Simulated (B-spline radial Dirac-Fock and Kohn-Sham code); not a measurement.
Fm³⁶⁺: eigenvalues, ΔSCF and the reference

System: Fm³⁶⁺ in the configuration [Kr] 4d10 4f14 5s2 5p2.

The density-functional columns are spherical, spin-unpolarised Dirac-Kohn-Sham results without Breit or QED terms: −ε is minus the orbital energy of the initial state and ΔSCF the difference of two total energies. The reference in the last column comes from Dirac-Fock (average of configuration) total-energy differences with a finite nucleus, the Breit interaction including its frequency dependence, and self-energy and vacuum-polarisation corrections. All numbers are from a radial B-spline solver, in eV; a selection of levels is shown. The Kohn-Sham columns are given as differences from the reference. For the 1s level of heavy atoms much of the gap between ΔSCF and the reference is the Breit and QED part, -991.4 eV here; for other levels the error of the functional can be larger.

| level | LDA −ε − DF | LDA ΔSCF − DF | Dirac-Fock |
| --- | --- | --- | --- |
| K (1s) | +89.6 | +999.1 | 143148.6 |
| L1 (2s) | -201.5 | -8.8 | 28799.5 |
| L2 (2p1/2) | -108.9 | +141.7 | 27858.8 |
| L3 (2p3/2) | -174.4 | +12.9 | 22080.2 |
| M1 (3s) | -142.4 | -72.4 | 8400.6 |
| M2 (3p1/2) | -112.4 | -37.1 | 7972.9 |
| M3 (3p3/2) | -116.9 | -52.2 | 6596.6 |
| M4 (3d3/2) | -91.1 | -15.6 | 5942.4 |
| M5 (3d5/2) | -95.4 | -23.2 | 5680.4 |
| N1 (4s) | -86.8 | -49.2 | 3096.7 |
| N2 (4p1/2) | -73.2 | -35.2 | 2896.8 |
| N3 (4p3/2) | -72.3 | -37.8 | 2511.6 |
| N4 (4d3/2) | -56.1 | -21.0 | 2200.4 |
| N5 (4d5/2) | -56.2 | -21.9 | 2131.0 |
| N6 (4f5/2) | -36.4 | 0.0 | 1724.2 |
| N7 (4f7/2) | -37.2 | -1.2 | 1705.1 |
| O1 (5s) | -13.1 | +8.7 | 1472.5 |
| O2,3 (5p) | -14.2 | +5.8 | 1305.4 |

Values without a named source are computed, but for edge energies of neutral atoms, which are taken from tables.
